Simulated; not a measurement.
Reactions of C2H7BFNS (`CSCB(N)F`).

Program: an electronic-structure code. Geometries: PBE0-D4/def2-TZVP. ΔE: electronic, gas phase. CCSD(T)/CBS adds triple-zeta CCSD(T) − MP2 to the extrapolated MP2 energy (def2 sets, frozen cores). This one scheme is used for every species. Functionals use def2-TZVPP. B3LYP here is the variant with VWN-RPA as its local correlation; programs differ in this. No spin–orbit coupling; open shells (•) take unrestricted orbitals. For Ge, Se outer-core shells are correlated without core-valence functions, which leaves a few kJ/mol of doubt a bond. Scalar relativity is left out up to krypton. Each species was taken in one conformer, which may not be the lowest.

```tsv
reaction	CCSD(T)/CBS(def2) (kJ/mol)
`CSCB(N)F` + GeH₄ → `NB(F)[CH2][GeH3]` + CH₃SH	-37
`CSCB(N)F` + H₂Se → `NB(F)[SeH]` + `CSC`	-40
`CSCB(N)F` + `CCCCl` → `NB(F)Cl` + `CCCCSC`	-92
`CSCB(N)F` + CH₄ → `CB(N)F` + `CSC`	8
`CSCB(N)F` + H₂S → `NB(F)S` + `CSC`	?
`CSCB(N)F` + `CO[SiH2]C` → `C[SiH2]OB(N)F` + `CCSC`	-175
`CSCB(N)F` + H₂ → `NBF` + `CSC`	-12
`CSCB(N)F` → `N[B]F`• + `[CH2]SC`•	?
```

(1) Fill in the missing values. (An estimate is asked.)

Largest T1 diagnostic: 0.018, for `[CH2]SC`•.

Answers

(1) The program gave: `CSCB(N)F` + H₂S → `NB(F)S` + `CSC`: -44.6 kJ/mol; `CSCB(N)F` → `N[B]F`• + `[CH2]SC`•: +430.5 kJ/mol.

Wall-clock times of runs on species here: PBE0-D4/def2-TZVP vibrational analysis (16 runs), 0.15 s to 3.3 min each. They ran on 2 to 4 threads of various AMD EPYC, Arm Neoverse and Intel Xeon processors (where recorded). Some shared hosts; development build.
